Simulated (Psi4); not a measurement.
The aim was a calculation of F2S, triplet, geometry from GFN2-xTB (a higher spin typed on purpose: for a closed-shell molecule this is an excited state) with MP2/def2-SVP in Psi4.

Here is a job for Psi4.
```
memory 2 GB

molecule mol {
0 3
F    -1.062826   -0.593731   -0.000945
S    -0.092381    0.707710   -0.008778
F     1.227059   -0.664420    0.016551
}

set {
  basis def2-svp
  reference uhf
  scf_type dff
}

energy('mp2')
print_variables()
```

Output, abridged:

```
Traceback (most recent call last):
  File "psi4", line 375, in <module>
  File "<string>", line 24, in <module>

RuntimeError:
Fatal Error: DFF is not a valid choice
The most recent 5 function calls were:

psi::PsiException::PsiException(std::__cxx11::basic_string<char, std::char_traits<char>, std::allocator<char> >, char const*, int)
psi::Data::assign(std::__cxx11::basic_string<char, std::char_traits<char>, std::allocator<char> >)
psi::Options::set_global_str(std::__cxx11::basic_string<char, std::char_traits<char>, std::allocator<char> > const&, std::__cxx11::basic_string<char, std::char_traits<char>, std::allocator<char> > const&)

Printing out the relevant lines from the Psithon --> Python processed input file:
    F     1.227059   -0.664420    0.016551
    ""","mol")
    core.IO.set_default_namespace("mol")
    core.set_global_option("BASIS", "def2-svp")
    core.set_global_option("REFERENCE", "uhf")
--> core.set_global_option("SCF_TYPE", "dff")
    energy('mp2')
    print_variables()

!----------------------------------------------------------------------------------!
!                                                                                  !
! Fatal Error: DFF is not a valid choice                                           !
! The most recent 5 function calls were:                                           !
! psi::PsiException::PsiException(std::__cxx11::basic_string<char,                 !
!     std::char_traits<char>, std::allocator<char> >, char const*, int)            !
! psi::Data::assign(std::__cxx11::basic_string<char, std::char_traits<char>,       !
!     std::allocator<char> >)                                                      !
! psi::Options::set_global_str(std::__cxx11::basic_string<char,                    !
!     std::char_traits<char>, std::allocator<char> > const&,                       !
!     std::__cxx11::basic_string<char, std::char_traits<char>,                     !
!     std::allocator<char> > const&)                                               !
!                                                                                  !
!----------------------------------------------------------------------------------!
```

Problem. Diagnose this run.

Solution. scf_type has a value that isn't offered. The program stops before any SCF cycle: `Fatal Error: DFF is not a valid choice`. Mend: df, pk, direct or cd, or the default.
```diff
   reference uhf
-  scf_type dff
 }
```
The mended run converges to -596.45396 Eh.
